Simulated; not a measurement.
All-electron atom: Ra I in [Rn] 7s2.

Method: Dirac Kohn-Sham, PBE, spin-unpolarised, spherical densities, finite nucleus; Fermi nuclear charge, rms radius 5.7211 fm; computed with a radial shooting solver on a logarithmic mesh with Libxc functionals.

Energy parts (eV):
| part | energy |
|---|---|
| total | -681338.34 |
| kinetic | 815247.90 |
| electron-nucleus | -1741733.07 |
| Hartree | 257161.31 |
| exchange-correlation | -12014.47 |

Orbitals (lengths in bohr, moments of r in powers of bohr):
1s1/2: occ. 2; eigenvalue (eV) -103900.0; <r^4> 2.478e-07; small-component weight 1.15e-01
2s1/2: occ. 2; eigenvalue (eV) -19076.39; <r^4> 0.00003437; small-component weight 2.68e-02
2p1/2: occ. 2; eigenvalue (eV) -18381.53; <r^4> 0.00001988; small-component weight 2.70e-02
2p3/2: occ. 4; eigenvalue (eV) -15306.58; <r^4> 0.00003509; small-component weight 2.32e-02
3s1/2: occ. 2; eigenvalue (eV) -4731.049; <r^4> 0.001227; small-component weight 9.14e-03
3p1/2: occ. 2; eigenvalue (eV) -4412.492; <r^4> 0.001048; small-component weight 9.10e-03
3p3/2: occ. 4; eigenvalue (eV) -3712.572; <r^4> 0.001588; small-component weight 8.00e-03
3d3/2: occ. 4; eigenvalue (eV) -3194.686; <r^4> 0.001019; small-component weight 7.89e-03
3d5/2: occ. 6; eigenvalue (eV) -3049.520; <r^4> 0.001150; small-component weight 7.60e-03
4s1/2: occ. 2; eigenvalue (eV) -1160.313; <r^4> 0.02563; small-component weight 3.25e-03
4p1/2: occ. 2; eigenvalue (eV) -1018.228; <r^4> 0.02641; small-component weight 3.15e-03
4p3/2: occ. 4; eigenvalue (eV) -840.0574; <r^4> 0.03882; small-component weight 2.73e-03
4d3/2: occ. 4; eigenvalue (eV) -610.0110; <r^4> 0.04217; small-component weight 2.52e-03
4d5/2: occ. 6; eigenvalue (eV) -576.9083; <r^4> 0.04705; small-component weight 2.42e-03
4f5/2: occ. 6; eigenvalue (eV) -275.8181; <r^4> 0.05618; small-component weight 2.07e-03
4f7/2: occ. 8; eigenvalue (eV) -267.5880; <r^4> 0.05937; small-component weight 2.03e-03
5s1/2: occ. 2; eigenvalue (eV) -241.0266; <r^4> 0.5089; small-component weight 9.82e-04
5p1/2: occ. 2; eigenvalue (eV) -188.1239; <r^4> 0.6336; small-component weight 8.92e-04
5p3/2: occ. 4; eigenvalue (eV) -149.0629; <r^4> 0.9488; small-component weight 7.52e-04
5d3/2: occ. 4; eigenvalue (eV) -72.1054; <r^4> 1.847; small-component weight 5.66e-04
5d5/2: occ. 6; eigenvalue (eV) -66.5590; <r^4> 2.100; small-component weight 5.36e-04
6s1/2: occ. 2; eigenvalue (eV) -34.6932; <r^4> 14.47; small-component weight 2.16e-04
6p1/2: occ. 2; eigenvalue (eV) -20.7210; <r^4> 26.06; small-component weight 1.65e-04
6p3/2: occ. 4; eigenvalue (eV) -15.1008; <r^4> 44.29; small-component weight 1.28e-04
7s1/2: occ. 2; eigenvalue (eV) -3.2790; <r^4> 1002; small-component weight 2.54e-05
6d3/2: occ. 0; eigenvalue (eV) -1.4549; <r^4> 900.7; small-component weight 3.51e-05
7p1/2: occ. 0; eigenvalue (eV) -1.2950; <r^4> 3332; small-component weight 1.35e-05
6d5/2: occ. 0; eigenvalue (eV) -1.2218; <r^4> 1181; small-component weight 3.05e-05
7p3/2: occ. 0; eigenvalue (eV) -0.9211; <r^4> 5580; small-component weight 1.06e-05

The highest occupied level is 7s1/2 at -3.279 eV. The electron density at the nucleus is 4.434e+06 e/bohr^3. For comparison, the ionisation energy in NIST's Atomic Spectra Database is 5.278 eV (measured). In exact Kohn-Sham theory the highest level is minus the ionisation energy, but local and semilocal functionals leave it too shallow, through self-interaction and a potential that decays too fast; potentials with the right tail come closer. Summed over all electrons, <r^2> = 110.0 bohr^2, which gives a Langevin (diamagnetic) susceptibility term of -87.1 x 10^-6 cm^3/mol.

Time and hardware: the calculation behind this took 0.3 s of wall time on one thread (processor not recorded).
